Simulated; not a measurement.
HNaO, charge +1, doublet, geometry from GFN2-xTB (such geometries of metal compounds can be far from the true shape) (a state made from the parent by changing its charge; the spin is typed, not shown lowest), with bond 1-2 at 1.5 times its length.

The program was given this input:
Input:
```yaml
crystal:
  periodic: [false, false, false]
  atoms:
    - {symbol: Na, position_ang: [0.00000000, 0.00000000, -2.01513712]}
    - {symbol: O, position_ang: [0.00000000, 0.00000000, 1.08981044]}
    - {symbol: H, position_ang: [0.00000000, 0.00000000, 2.06321711]}
basis:
  gaussian:
    orbitals: STO-3G
hamiltonian:
  xc: b3lyp
total_charge: 1
magnetization: {spin_polarized: true, initial_magnetization: 1}
```

**Question.** What does this run give for the number of basis functions, total energy, <S^2>?

**Answer.** 
- number of basis functions: 15
- total energy: -234.8201 Eh
- <S^2>: 0.751
